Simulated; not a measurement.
Reactions of BH$_{9}$Si$_{3}$ (`B[SiH2][SiH2][SiH3]`).

Computed with an electronic-structure code on PBE0-D4/def2-TZVP structures; ΔE is electronic, products minus reactants. CCSD(T)/CBS adds triple-zeta CCSD(T) − MP2 to the extrapolated MP2 energy (def2 sets, frozen cores). This one scheme is used for every species, atoms too. Functionals use def2-TZVPP. Open shells (•) are unrestricted, without spin–orbit coupling. Spin–orbit coupling would lower the free atoms: a little for B, Si. def2 core potentials past Kr. Bonds to Br, Ge, In are less sure, by a few kJ/mol each and by 10 to 20 or more in all where they break to atoms, as the def2 sets lack core-valence functions. Scalar relativity is left out up to krypton. One conformer a species, not always the lowest.

| reaction | ωB97M-V (kJ/mol) | CCSD/CBS(def2) (kJ/mol) | r2SCAN-D4 (kJ/mol) | CCSD(T)/CBS(def2) (kJ/mol) |
| --- | --- | --- | --- | --- |
| `B[SiH2][SiH2][SiH3]` + H–F → `B[SiH2]F` + `[SiH3][SiH3]` | -115 | -113 | -104 | -106 |
| `B[SiH2][SiH2][SiH3]` + `BS` → `BSB` + `[SiH3][SiH2][SiH3]` | -82 | -82 | -77 | -82 |
| `B[SiH2][SiH2][SiH3]` + `[OH][In]([SH])[Br]` → `[SiH3][O][In]([SH])[Br]` + `B[SiH2][SiH3]` | -94 | -98 | -84 | -93 |
| `B[SiH2][SiH2][SiH3]` + `N=C[SiH3]` → `B[SiH2]C=N` + `[SiH3][SiH2][SiH3]` | 6 | 6 | 5 | 7 |
| `B[SiH2][SiH2][SiH3]` + `[SiH3][GeH3]` → `[SiH3][SiH2][SiH2][SiH2][GeH3]` + BH₃ | -23 | -24 | -21 | -26 |
| `B[SiH2][SiH2][SiH3]` + `N[SiH2]F` → `B[SiH2]N[SiH2]F` + `[SiH3][SiH3]` | -35 | -28 | -23 | -28 |
| `B[SiH2][SiH2][SiH3]` + `[SiH3][SiH2][SiH3]` → `[SiH3][SiH2][SiH2][SiH2][SiH2][SiH3]` + BH₃ | -25 | -25 | -22 | -28 |
| `B[SiH2][SiH2][SiH3]` + NH₃ → `N[SiH2][SiH2][SiH3]` + BH₃ | -47 | -47 | -36 | -43 |
| `B[SiH2][SiH2][SiH3]` + `C=C=C(N)F` → `C=C=C(F)N[SiH3]` + `B[SiH2][SiH3]` | -45 | -43 | -34 | -42 |
| `B[SiH2][SiH2][SiH3]` → B• + 9 H• + 3 Si• | 3826 | 3794 | 3840 | 3824 |

Largest T1 diagnostic: 0.015, for `BS`.

Wall-clock times of runs on species here (2 to 20 atoms): PBE0-D4/def2-TZVPP single point (22 runs), 0.15 to 8.5 s each on 2 to 4 threads, plus one NVIDIA H100 GPU for 2 of the runs; PBE0-D4/def2-TZVP vibrational analysis (16 runs), 1.2 s to 2.9 min each on 2 to 4 threads. They ran on various AMD EPYC, Arm Neoverse and Intel Xeon processors (where recorded). Some hosts and some GPUs were shared, and the program was a development build.
